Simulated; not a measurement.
Relaxation path of C4H12Si (intended: SMILES CC[SiH](C)C) (flat 2D drawing with 0.05 A of noise). Level of theory: PBE0/def2-TZVP, restricted as run.

```xyz
17

C      2.8705    -0.1296    -0.0195
C      1.1328    -0.2732     0.0774
Si    -0.7800    -0.5032     0.0731
C     -0.7295     1.1863    -0.0165
C     -2.5380    -0.5659     0.0154
H      2.9820    -1.3609    -0.0289
H      2.8334     1.0023    -0.1206
H      3.9565    -0.1329     0.0212
H      1.1847    -1.4014    -0.1287
H      1.1438     0.8065     0.1026
H     -0.5234    -1.9640     0.0402
H      0.0735     1.4973     0.0120
H     -1.9596     1.3517    -0.0234
H     -0.9771     2.3865     0.0499
H     -2.7095     0.5457    -0.0186
H     -2.4253    -1.7570    -0.0667
H     -3.5346    -0.6882     0.0311
```
Charge 0, spin multiplicity 1.

Energy above the end point at the optimiser's evaluations (trial steps that it rejected included):

```csv
evaluation,kcal/mol
1,547.31
4,246.20
7,129.61
10,90.98
13,62.18
16,32.93
19,10.90
22,1.76
25,0.69
28,0.07
31,0.00
34,0.00
```

Distances along the way (Å):

| evaluation | C4–H12 | C1–C2 | Si3–C4 |
|---|---|---|---|
| 1 | 0.86 | 1.75 | 1.69 |
| 7 | 1.10 | 1.58 | 1.94 |
| 14 | 1.09 | 1.56 | 1.88 |
| 20 | 1.09 | 1.52 | 1.89 |
| 27 | 1.10 | 1.53 | 1.88 |
| 34 | 1.09 | 1.53 | 1.88 |

Outcome: the intended bonds are there; minimum (Cs). Another start of this set ends 0.19 kcal/mol lower at this level (same bonds; that end against this one: another conformation, C–C–Si–C torsions 60/177° against 61°; C1).
